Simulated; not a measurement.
Values are calculated unless marked as measured or tabulated.
Species: Ra II. Configuration: [Rn] 7s1. Code: a radial shooting solver on a logarithmic mesh with Libxc functionals. Model: Dirac Kohn-Sham, BLYP, spin-unpolarised, spherical densities, finite nucleus; Fermi nuclear charge, rms radius 5.7211 fm.

Spin-orbit splittings of the eigenvalues, e(l+1/2) - e(l-1/2), with zeta = 2 splitting/(2l+1) and mean radii in bohr:

shell  occ.  splitting (eV)  zeta (eV)  <r> j=l-1/2  <r> j=l+1/2
2p        6            3076       2050      0.04921      0.05889
3p        6           700.1      466.7       0.1480       0.1655
3d       10           145.2      58.08       0.1431       0.1484
4p        6           178.2      118.8       0.3430       0.3786
4d       10           33.11      13.24       0.3779       0.3889
4f       14           8.232      2.352       0.3851       0.3907
5p        6           39.15      26.10       0.7680       0.8495
5d       10           5.553      2.221       0.9794        1.011
6p        6           5.683      3.789        1.911        2.165

Time and hardware: the calculation behind this took 0.19 s of wall time on one thread (processor not recorded).
